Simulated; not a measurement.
AgCl (SMILES [Cl][Ag]), singlet, geometry from GFN2-xTB (such geometries of metal compounds can be far from the true shape) (all electrons, no relativity). Base run: B3LYP/3-21G.

Here is a job for the program.
Input:
```yaml
crystal:
  periodic: [false, false, false]
  atoms:
    - {symbol: Ag, position_ang: [-0.00000000, -0.00000000, -0.58724977]}
    - {symbol: Cl, position_ang: [0.00000000, 0.00000000, 1.62357288]}
basis:
  gaussian:
    orbitals: 3-21G.json
hamiltonian:
  xc: b3lyp
```
The basis file holds 3-21G in the JSON format of the Basis Set Exchange.

Each row names what was changed in the base input (with any setting that the change needs).

```tsv
change	ΔE vs base (kcal/mol)	<S^2>
base	0.000	0.000
charge = 1; multiplicity = 2; reference = restricted open-shell	227.5	0.750
charge = 2; multiplicity = 1	[?]	0.000
charge = 1; multiplicity = 2	227.3	0.751
charge = 0; multiplicity = 3	[?]	[?]
charge = 1; multiplicity = 4	347.8	3.752
charge = -1; multiplicity = 2	-21.64	0.751
charge = 0; multiplicity = 5	[?]	[?]
charge = 1; multiplicity = 4; reference = restricted open-shell	348.3	3.750
reference = unrestricted	0.000	0.000
```

Some entries are withheld; supply them.


- charge = 2; multiplicity = 1, ΔE vs base (kcal/mol): 676.4
- charge = 0; multiplicity = 3, ΔE vs base (kcal/mol): 75.3
- charge = 0; multiplicity = 3, <S^2>: 2.001
- charge = 0; multiplicity = 5, ΔE vs base (kcal/mol): 253.5
- charge = 0; multiplicity = 5, <S^2>: 6.001

All states are at the same geometry, so the differences are vertical. Another spin state of an ion may lie lower. Anions depend strongly on diffuse functions, and one that lies above the neutral species isn't bound at this level. A row whose <S^2> is well above S(S+1) is a mixture of spin states.
